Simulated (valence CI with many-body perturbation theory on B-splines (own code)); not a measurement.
At LII: key properties

Calculated by relativistic CI+MBPT: six valence electrons over a frozen Dirac-Fock core [Ar] 3d10, a basis of 9 s, 9 p, 8 d, 6 f, 3 g, 1 h functions for each j, with the one-electron correlation potential Σ1, the two-electron term Σ2, the three-electron term Σ3, Breit, model QED; selected CI, second order for the rest, scaled by the run's own slope (own B-spline code, finite nucleus).

No measured spectrum was set against this ion. As an estimate, large intervals hold to a few tenths of a per cent, small ones and those within an open d or f shell to about a per cent. Among the levels kept, up to 630 cm⁻¹ of a level comes from second order outside the variational space, and about a tenth of that is noise between levels of different J, which matters for small intervals.

Levels are named by their leading jj configuration (3d3/2^4 stands for four electrons in 3d with j = 3/2), which in mixed levels can hold well under half, so a name can repeat and another be missing.

Rates and lifetimes use the calculated energies. Strong lines usually hold to 10 to 20 %, long lifetimes can be off by a factor of two.

(1) What is the ground level?

(2) How well does LS coupling describe the low levels?

(3) Name the longest-lived excited levels whose lifetime is computed, and their main decay.

(4) Among levels below 33.793 Ry, which E1 lines absorb most strongly from the ground level?

(5) What is the ionisation energy?

(6) What are the static dipole polarisabilities of the lowest levels?

(7) Where does the other parity begin?

## Answers

(1) (4s^2 4p1/2^2 4p3/2^2) J=2, composition 68 % 4s2 4p4 3P + 31 % 4s2 4p4 1D, g = 1.336.

(2) Among the lowest 20 levels the leading LS term, summed over configurations, holds 52 % on average. For single configurations the figures are 51 % in LS and 97 % in jj coupling. Terms mix most in the J = 3 level at 14.574 Ry, where the leading one holds 28 %.

(3) (4s^2 4p1/2^2 4p3/2^2) J=0 at 0.800 Ry lives 130 ms, mostly by E2 to (4s^2 4p1/2^2 4p3/2^2) J=2; (4s^2 4p1/2^2 4p3/2 4d5/2) J=4 at 17.420 Ry lives 2.64 μs, mostly by M1 to (4s^2 4p1/2^2 4p3/2 4d3/2) J=3; (4s^2 4p1/2 4p3/2^2 4d3/2) J=4 at 28.950 Ry lives 64.6 ns, mostly by M1 to (4s^2 4p1/2^2 4p3/2 4d3/2) J=3. The lifetime of (4s^2 4p1/2^2 4p3/2 4d3/2) J=0 is too uncertain to give, and may be longer.

(4) to (4s^2 4p1/2 4p3/2^2 4d3/2) J=3 at 3.016 nm, f = 0.718; to (4s^2 4p1/2 4p3/2^2 4d3/2) J=2 at 3.005 nm, f = 0.578; to (4s^2 4p1/2^2 4p3/2 4d5/2) J=3 at 4.878 nm, f = 0.447.

(5) 2978.9 eV; NIST lists 2977 ± 4 eV (theoretical).

(6) (4s^2 4p1/2^2 4p3/2^2) J=2 0.0188 (tensor 6.0e-05); (4s^2 4p1/2^2 4p3/2^2) J=0 0.0188 bohr³, of which the core gives 0.00104.

(7) At (4s^2 4p1/2^2 4p3/2 4d3/2) J=2, 14.211 Ry.

Run time: the run behind this took 16 min of wall time on one thread of Intel Xeon at 2.3 GHz. The host was shared with other jobs.
